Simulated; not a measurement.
Input (CAM-B3LYP/def2-TZVPD):

Input:
```yaml
crystal:
  periodic: [false, false, false]
  atoms:
    - {symbol: Sb, position_ang: [0.07980027, 0.06386829, 0.02720555]}
    - {symbol: F, position_ang: [-1.36203063, -1.09010362, -0.46434421]}
    - {symbol: F, position_ang: [-0.74203676, 1.85000802, 0.17766240]}
    - {symbol: F, position_ang: [1.65186583, -1.12182472, 0.13251701]}
basis:
  gaussian:
    orbitals: def2-TZVPD
hamiltonian:
  xc: {name: CAM-B3LYP}
magnetization: {spin_polarized: true, initial_magnetization: 2}
output: {forces: true}
```

End of the output:

```
integrals: 0.10 GiB planned
1074 factors; their error is unknown
integrals: 0.14 GiB planned
279 factors; integrals over basis functions are off by at most 2.3e-5 eV
mean field: 1.27 GiB planned
mean field evaluation 1: about -14684.1927 eV, gradient 4.0e1 eV
mean field evaluation 2: about -14676.9597 eV, gradient 6.6e1 eV
mean field evaluation 4: about -14689.1480 eV, gradient 6.8e-1 eV
mean field evaluation 8: about -14689.1536 eV, gradient 4.9e-2 eV
mean field evaluation 16: about -14689.2912 eV, gradient 3.2e-4 eV
mean field -14689.29116072 eV, -539.8214933974 hartree, gradient 6.8e-5 eV, S^2 2.010197; 0 other end points of the search recorded, 0 dependent functions left out
the calculation of the forces begins
reference -14689.29129375 eV, -539.8214982862 hartree; 26, 24 occupied and 150, 152 virtual orbitals, 1074 factors
Total energy: -14689.29129375 eV, -539.8214982862 hartree
Atom 0 at     0.079800     0.063868     0.027206 Å, force    -0.155019    -0.124070    -0.052849 eV/Å
Atom 1 at    -1.362031    -1.090104    -0.464344 Å, force     0.295305     0.236348     0.100676 eV/Å
Atom 2 at    -0.742037     1.850008     0.177662 Å, force     0.156164    -0.337081    -0.028181 eV/Å
Atom 3 at     1.651866    -1.121825     0.132517 Å, force    -0.296450     0.224802    -0.019645 eV/Å
Dipole moment:     0.175319     0.140317     0.059770 e Å
```
